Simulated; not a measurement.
Reaction (substitution at a C–C bond): `BCC[SiH3]` + H–F → `FC[SiH3]` + `BC`

Gas-phase electronic energies from the program, PBE0-D4/def2-TZVP geometries. CBS: MP2 limit from def2 TZ/QZ plus the TZ coupled-cluster correction, frozen cores. This one scheme is used for every species. Functionals use def2-TZVPP. Each species was taken in one conformer, which may not be the lowest.

```csv
level,ΔE (kcal/mol)
ωB97M-V,11.7
PBE,10.4
r2SCAN,11.1
SCS-MP2/def2-TZVPP,14.4
CCSD(T)/def2-TZVPP,14.4
MP2/def2-QZVPP,18.0
SCS-MP2/def2-QZVPP,14.8
CCSD/CBS(def2),14.2
```

What does CCSD(T)/CBS give? (Estimate.)

The calculation gave: +15.1 kcal/mol. The listed levels differ from it by -3.4, -4.7, -4.0, -0.7, -0.7, 2.9, -0.3, -0.9 kcal/mol.

Largest T1 diagnostic among the species: 0.011.

The D4 term adds +2.7 kcal/mol with B3LYP and +1.5 kcal/mol with PBE0; it sums over pairs of atoms, weighted by their polarisabilities, and B3LYP, whose exchange is more repulsive, gets the larger term. From PBE to PBE0 (25 % exact exchange), in def2-TZVPP and without D4, ΔE moves by +1.3 kcal/mol. In def2-TZVPP, CCSD(T) changes the Hartree–Fock value by +8.1 kcal/mol (the triples alone add +1.0 kcal/mol) and MP2 changes it by +11.2 kcal/mol.

B3LYP here is the variant with VWN-RPA as its local correlation; programs differ in this.

CCSD(T)/CBS has its own doubt, a few kJ/mol and more with outer-core shells, so smaller differences from it don't rank the levels.

Wall times of runs on species here (2 to 13 atoms): PBE0-D4/def2-TZVPP single point (4 runs), 0.15 to 2.4 s each on 2 to 4 threads; PBE0-D4/def2-TZVP vibrational analysis (3 runs), 1.2 to 55 s each on 2 threads. The processor was Arm Neoverse V2 (where recorded). Some hosts were shared, so the times are rough. The program was a development build.
